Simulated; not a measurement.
Reactions of CH7FN2Si, SMILES `C[Si](N)(N)F`.

Program: an electronic-structure code. Geometries: PBE0-D4/def2-TZVP. ΔE: electronic, gas phase. CCSD(T)/CBS is the MP2 limit (def2-TZVPP, def2-QZVPP) plus CCSD(T) − MP2 in def2-TZVPP, frozen cores. This one scheme is used for every species, atoms too. For atomizations the MP2-based limit and the directly extrapolated one differ by several kJ/mol either way, and by 10 to 25 for some Ge, Se and Sn compounds, so smaller differences from it don't rank the levels. Functionals use def2-TZVPP. Open shells (•) are unrestricted, without spin–orbit coupling. Spin–orbit coupling would lower the free atoms: a little for C, F, Si. Elements past krypton have def2 core potentials. For Sn outer-core shells are correlated without core-valence functions, so the limit isn't a true one: a few kJ/mol of doubt a bond, and 10 to 20 or more in all where bonds break to atoms. Each species was taken in one conformer, which may not be the lowest.

```tsv
reaction	CCSD(T)/CBS(def2) (kJ/mol)
`C[Si](N)(N)F` + `BCCN` → `B[Si](C)(N)F` + `NCCN`	?
`C[Si](N)(N)F` + `CC[SiH](C)F` → `C[Si](C)(N)N` + `C[SiH](F)CF`	234
`C[Si](N)(N)F` + `O[Si]([SiH3])([SiH3])Cl` → `N[Si](N)(F)[SiH3]` + `C[Si](O)([SiH3])Cl`	6
`C[Si](N)(N)F` → F• + `C[Si](N)N`•	?
`C[Si](N)(N)F` + H₂ → `N[SiH](N)F` + CH₄	-19
`C[Si](N)(N)F` + `CNBO` → `N[Si](N)(O)F` + `CBNC`	-4
`C[Si](N)(N)F` + `C#[C][SnH3]` → `N[SiH](N)F` + `C#[C][SnH2][CH3]`	14
`C[Si](N)(N)F` + `OC(O)(Cl)Cl` → `N[Si](N)(F)Cl` + `CC(O)(O)Cl`	-156
`C[Si](N)(N)F` + H₂ → `C[SiH](N)N` + H–F	148
`C[Si](N)(N)F` → C• + F• + 7 H• + 2 N• + Si•	?
```

Task: Fill in the missing values. (An estimate is asked.)

Result: The calculation gave: `C[Si](N)(N)F` + `BCCN` → `B[Si](C)(N)F` + `NCCN`: +175.1 kJ/mol; `C[Si](N)(N)F` → F• + `C[Si](N)N`•: +701.4 kJ/mol; `C[Si](N)(N)F` → C• + F• + 7 H• + 2 N• + Si•: +4569.3 kJ/mol.

Largest T1 diagnostic: 0.014, for `C#[C][SnH3]`.

Wall-clock times of runs on species here (2 to 15 atoms): PBE0-D4/def2-TZVPP single point (24 runs), 0.05 to 20 s each on 2 to 4 threads; PBE0-D4/def2-TZVP vibrational analysis (22 runs), 0.15 s to 3.6 min each on 2 to 4 threads, plus one NVIDIA H100 GPU for one of the runs. They ran on various AMD EPYC, Arm Neoverse and Intel Xeon processors (where recorded). Some hosts and some GPUs were shared, so the times are rough. The program was a development build.
